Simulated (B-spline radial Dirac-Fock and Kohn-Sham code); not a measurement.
Model: Dirac-Fock ΔSCF + Breit + QED. Program: a radial finite-basis atomic code. Free neutral atoms.

Q: Order these X-ray lines by photon energy, lowest first.
A. Es Lβ1
B. Md Lη
C. Rh Kβ2''
D. U Lγ3
E. At Lγ3
F. Th Lβ5

A: F (16212.5 eV), E (16729.4 eV), B (19991.6 eV), D (20712.8 eV), A (21245.3 eV), C (23165.8 eV).

Values without a named source are computed, but for edge energies of neutral atoms, which are taken from tables.
